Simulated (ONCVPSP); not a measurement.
# beryllium (Be): ONCV pseudisation with PBE, scalar-relativistic reference atom.

ONCVPSP 4.0.1 was run on this input:

```
# ATOM AND REFERENCE CONFIGURATION
# atsym  z   nc   nv     iexc    psfile
  Be 4.00    1    1        4      upf
#
#   n    l    f
    1    0    2.00
    2    0    2.00
#
# PSEUDOPOTENTIAL AND OPTIMIZATION
# lmax
    2
#
#   l,   rc,      ep,       ncon, nbas, qcut
    0    1.70    0.00    4    7    3.20
    1    2.00    0.12    4    7    4.60
    2    1.70    0.14    4    8    6.30
#
# LOCAL POTENTIAL
# lloc, lpopt,  rc(5),   dvloc0
    0    5    1.70    0.00
#
# VANDERBILT-KLEINMAN-BYLANDER PROJECTORs
# l, nproj, debl
    0    0    1.80
    1    2    2.90
    2    1    1.20
#
# MODEL CORE CHARGE
# icmod, fcfact, rcfact
    2    0.25    0.90
#
# LOG DERIVATIVE ANALYSIS
# epsh1, epsh2, depsh
   -2.00    5.00    0.02
#
# OUTPUT GRID
# rlmax, drl
    6.00    0.01
#
# TEST CONFIGURATIONS
# ncnf
    4
# nvcnf
#   n    l    f
    1
    2    0    1.00
#
    1
    2    0    1.50
#
    2
    2    0    1.00
    2    1    1.00
#
    2
    2    0    0.00
    2    1    2.00
#
```

Command:

```bash
oncvpsp.x < Be.dat > Be.out
```

Resulting log (shortened: citation, most of the input echo, consistency checks and plot data are left out):

```
ONCVPSP  (Optimized Norm-Conservinng Vanderbilt PSeudopotential)
scalar-relativistic version 4.0.1

#   n    l    f        energy (Ha)
    1    0    2.00    -3.9032592E+00
    2    0    2.00    -2.0615309E-01

Reference configufation results
  iterations    23
  all-electron total energy (Ha)   -1.46328711D+01

Begin loop to  construct optimized pseudo wave functions
and semi-local pseudopoentials for all angular momenta

Calculating optimized projector #   1

 for l=   0

    Fraction of norm inside rc  0.218793
    Optimizing pswf for qcut=   3.19 a_B^-1,  ecut=   5.08 Ha
    Residual kinetic energy error=  1.86D-03 Ha

    Energy error per electron        Cutoff
         Ha          eV             Ha
         0.01000     0.27211        2.68
         0.00100     0.02721        6.01
         0.00010     0.00272       30.45
         0.00001     0.00027       40.07

WARNING wellstate: moderately localized bound state found for n= 2 l=  1
WARNING scattering state with energy  0.05000000
WARNING will be used for the first projector

   Wellstate for l =  1  n =  3
     eigenvalue =   0.0500
     asymptotic potential =   0.5500
     half-point radius = 23.5536

   Wellstate for l =  1  n =  4
     eigenvalue =   2.9500
     asymptotic potential =   3.4500
     half-point radius =  3.1547

Calculating optimized projector #   1

 for l=   1

    Fraction of norm inside rc  0.062882
    Optimizing pswf for qcut=   4.59 a_B^-1,  ecut=  10.54 Ha
    Residual kinetic energy error=  3.02D-05 Ha

    Energy error per electron        Cutoff
         Ha          eV             Ha
         0.01000     0.27211        2.43
         0.00100     0.02721        5.89
         0.00010     0.00272        8.96
         0.00001     0.00027       18.31

Calculating optimized projector #   2

 for l=   1

    Fraction of norm inside rc  0.265626
    Optimizing pswf for qcut=   4.59 a_B^-1,  ecut=  10.54 Ha
    Residual kinetic energy error=  1.28D-02 Ha

    Energy error per electron        Cutoff
         Ha          eV             Ha
         0.01000     0.27211       11.22
         0.00100     0.02721       34.52
         0.00010     0.00272       48.17
         0.00001     0.00027       54.65

   Wellstate for l =  2  n =  3
     eigenvalue =   0.1400
     asymptotic potential =   0.6400
     half-point radius = 11.2722

Calculating optimized projector #   1

 for l=   2

    Fraction of norm inside rc  0.004209
    Optimizing pswf for qcut=   6.30 a_B^-1,  ecut=  19.87 Ha
    Residual kinetic energy error=  3.25D-08 Ha

    Energy error per electron        Cutoff
         Ha          eV             Ha
         0.01000     0.27211        0.68
         0.00100     0.02721        1.72
         0.00010     0.00272        3.78
         0.00001     0.00027        7.92

Construct Vanderbilt / Kleinmman-Bylander projectors

B matrix Hermiticity error, ll=   1
   1   2    7.3160E-06

  Orthonormal projector coefficients -3.3561E+00 -9.4452E-01

Model core correction analysis
  based on d2Exc/dn_idn_j

d2excae - all-electron derivatives

   -4.636364D-02

d2excps - pseudofunction derivatives with no core correction

   -4.799045D-02

rms 2nd derivative error    1.626811E-03

amplitude prefactor, scale prefactor
    8.7900    1.2070

d2excps - pseudofunction derivatives with core correction

   -4.798973D-02

rms 2nd derivative error    1.626093E-03

Pseudoatom total energy   -1.005300

Diagnostic tests using Vanderbilt-Kleinman-Bylander pseudopotentials
  1 or more projectors used as specified by nproj input data

   l    rcore       rmatch      e in        delta e   norm test  slope test

   0   1.7078368   1.7596904  -0.2061531  -0.0000005   1.0000006   0.9999963

   1   2.0072055   2.0681486   0.0500000   0.0000005   1.0000055   1.0000055
   1   2.0072055   2.0681486   2.9500000   0.0000338   1.0000234   1.0000234

   2   1.7078368   1.7596904   0.1400000   0.0000057   1.0000007   1.0000007

 Testing for bound ghosts
   n   l    E NL Schr. Eq   E Basis Diag.   E Cutoff

   2   1       -0.074165       -0.052097     54.90

 Testing for highly-localized positive-energy ghosts
       l    <radius>/rc     E Basis Diag.   E Cutoff

Test configuration 0

   n   l     f        eae           eps        diff
   1   0  2.0000   -3.90325919
   2   0  2.0000   -0.20615309   -0.20615361   -5.18D-07

    Total energies and differences
      AE_ref= -1.46328711D+01  AE_tst= -1.46328711D+01  dif=  0.00D+00
      PS_ref= -1.00529980D+00  PS_tst= -1.00529980D+00  dif= -4.44D-16
      PSP excitation error=  4.44D-16

Test configuration 1

   n   l     f        eae           eps        diff
   1   0  2.0000   -4.32864212
   2   0  1.0000   -0.50348368   -0.50181965    1.66D-03

    Total energies and differences
      AE_ref= -1.46328711D+01  AE_tst= -1.42818952D+01  dif=  3.51D-01
      PS_ref= -1.00529980D+00  PS_tst= -6.54876979D-01  dif=  3.50D-01
      PSP excitation error=  5.53D-04

Test configuration 2

   n   l     f        eae           eps        diff
   1   0  2.0000   -4.10095771
   2   0  1.5000   -0.34904321   -0.34862144    4.22D-04

    Total energies and differences
      AE_ref= -1.46328711D+01  AE_tst= -1.44946650D+01  dif=  1.38D-01
      PS_ref= -1.00529980D+00  PS_tst= -8.67176314D-01  dif=  1.38D-01
      PSP excitation error=  8.26D-05

Test configuration 3

   n   l     f        eae           eps        diff
   1   0  2.0000   -3.95544474
   2   0  1.0000   -0.22655532   -0.22640054    1.55D-04
   2   1  1.0000   -0.09315356   -0.09324889   -9.53D-05

    Total energies and differences
      AE_ref= -1.46328711D+01  AE_tst= -1.45001177D+01  dif=  1.33D-01
      PS_ref= -1.00529980D+00  PS_tst= -8.72652683D-01  dif=  1.33D-01
      PSP excitation error=  1.06D-04

Test configuration 4

   n   l     f        eae           eps        diff
   1   0  2.0000   -4.00010063
   2   1  2.0000   -0.10800269   -0.10802884   -2.62D-05

    Total energies and differences
      AE_ref= -1.46328711D+01  AE_tst= -1.43663902D+01  dif=  2.66D-01
      PS_ref= -1.00529980D+00  PS_tst= -7.39375738D-01  dif=  2.66D-01
      PSP excitation error=  5.57D-04
```

The run took about 3 s on one core of a shared server CPU.
